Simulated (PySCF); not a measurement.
HfZrH4Cl2O4

The system: HfZrH4Cl2O4, a molecule; neutral, singlet. The structure, one conformer, was relaxed in the gas phase by PBE0-D3(BJ)/def2-SVP. No frequency run checks that it is a minimum.

SMILES: [OH][Zr]([OH])([OH])[Hf]([OH])([Cl])[Cl]

```xyz
12

O     0.383    1.392    2.099
Zr   -0.382   -0.091    1.159
O    -2.250    0.000    0.729
O     0.345   -1.829    1.514
Hf    0.901    0.480   -1.655
Cl    0.167    2.721   -1.754
Cl    3.118   -0.069   -1.061
O    -0.042   -0.795   -2.698
H     0.756    2.140    2.564
H    -3.187    0.113    0.581
H     0.748   -2.658    1.767
H    -0.517   -1.432   -3.228
```
Atom numbers follow the order of the file, from 1.

Shieldings: GIAO PBE0/pcSseg-1, def2-SVP on Hf, def2-SVP on Zr; none for Hf, Zr. Shifts are against computed references at the same level: H TMS (σ 31.27 ppm). Core levels by delta-SCF with SCAN, pcX-2 on the ionised atom and pcseg-1 elsewhere (x2c-SVPall past Kr), spin-free X2C (2p3/2 is the spin-free 2p value less a third of a first-order spin-orbit splitting); from the vacuum level, for chosen atoms.

(1) Give the NMR and core-level values of the distinct atoms.

(2) By CAM-B3LYP/def2-SVP (TDDFT singlets, Tamm-Dancoff triplets), where does absorption start?

Answers

(1) 
| atoms | bonded to | σ (ppm) | δ (ppm) | core level (eV) |
| --- | --- | --- | --- | --- |
| O1 | 1 Zr + 1 H | 121.9 | - | 1s 537.55 |
| O3 | 1 Zr + 1 H | 126.0 | - | 1s 537.55 |
| O4 | 1 Zr + 1 H | 123.1 | - | 1s 537.53 |
| Cl6 | 1 Hf | 462.9 | - | 2p3/2 205.04 |
| Cl7 | 1 Hf | 464.5 | - | - |
| O8 | 1 Hf + 1 H | 100.4 | - | - |
| H9 | 1 O | 28.30 | 2.96 | - |
| H10 | 1 O | 28.43 | 2.84 | - |
| H11 | 1 O | 28.39 | 2.88 | - |
| H12 | 1 O | 26.69 | 4.58 | - |

Values are those of this one static structure; atoms that internal rotation interchanges would show their mean in an NMR spectrum.

(2) The lowest singlet lies at 2.77 eV (f 0.005), the strongest of the first 6 at 4.69 eV (f 0.166), the lowest triplet at 2.07 eV.

The geometry optimisation stopped short of its threshold. Shieldings and excitations lack spin-orbit coupling, which matters at and next to atoms heavier than Zn. Atoms past Kr carry effective core potentials, except in core-level runs. Without diffuse functions high-lying states come out too high.

The 3 runs behind this took 2.9 min in all, one thread each of Arm Neoverse V1 on a shared host, launched as `OMP_NUM_THREADS=1 python cluster_run.py task.json out`.
